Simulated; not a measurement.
Vertical ionisation energy (eV) of eight compounds of closed-shell metals: PBE beside CAM-B3LYP, computed with an electronic-structure code for isolated molecules in the bases named; differences from unrounded values. The eight are the first of their class met in an unordered collection, after screening for sound electronic states; none was chosen by its value. Functionals give these values as differences of separate SCF runs (ΔSCF), EOM-CCSD as a root; each molecule has one DFT geometry for both levels.

| molecule | basis | CAM-B3LYP |
|---|---|---|
| Al(H)(Me)2(NH3) (C₂H₁₀AlN), SMILES N.[CH3][AlH][CH3] (of its parts, which are bonded in the computed structure), neutral, multiplicity 1 | def2-SVPD | 9.14 |
| Al(F)(Br)(Me) (CH₃AlBrF), SMILES [CH3][Al]([F])[Br] | def2-SVPD | 11.08 |
| GaHBr2, SMILES [GaH]([Br])[Br] | def2-SVPD | 10.83 |
| Al(OH)3(SH2) (AlH5O3S), SMILES S.[OH][Al]([OH])[OH] (of its parts, which are bonded in the computed structure), neutral, multiplicity 1 | def2-SVPD | 10.66 |
| C₂H₈AlP, SMILES [CH3][Al]([CH3])[PH2] | def2-SVPD | 8.93 |
| Mg(Et)(SeH) (C2H6MgSe), SMILES C[CH2][Mg][SeH] | def2-SVPD | 8.75 |
| Ga(F)2(Cl)(OH2) (ClF2GaH2O), SMILES O.[F][Ga]([F])[Cl] (of its parts, which are bonded in the computed structure), neutral, multiplicity 1 | def2-SVPD | 12.17 |
| Zn(OMe)(NH2) (CH5NOZn), SMILES [Zn]([NH2])[O]C | def2-SVPD | 9.51 |

Estimate the PBE values and say how PBE differs from CAM-B3LYP over the set. (The exact figures need the calculation; the answer reports its results.)


```csv
molecule,PBE,difference
"Al(H)(Me)2(NH3) (C₂H₁₀AlN), SMILES N.[CH3][AlH][CH3] (of its parts, which are bonded in the computed structure), neutral, multiplicity 1",8.68,-0.46
"Al(F)(Br)(Me) (CH₃AlBrF), SMILES [CH3][Al]([F])[Br]",10.52,-0.55
"GaHBr2, SMILES [GaH]([Br])[Br]",10.24,-0.59
"Al(OH)3(SH2) (AlH5O3S), SMILES S.[OH][Al]([OH])[OH] (of its parts, which are bonded in the computed structure), neutral, multiplicity 1",9.62,-1.04
"C₂H₈AlP, SMILES [CH3][Al]([CH3])[PH2]",8.66,-0.27
"Mg(Et)(SeH) (C2H6MgSe), SMILES C[CH2][Mg][SeH]",8.17,-0.58
"Ga(F)2(Cl)(OH2) (ClF2GaH2O), SMILES O.[F][Ga]([F])[Cl] (of its parts, which are bonded in the computed structure), neutral, multiplicity 1",11.52,-0.64
"Zn(OMe)(NH2) (CH5NOZn), SMILES [Zn]([NH2])[O]C",8.78,-0.72
```
PBE lies below CAM-B3LYP in 8 and above it in 0 of the eight; the mean signed difference is -0.61 and the largest -1.04 eV.
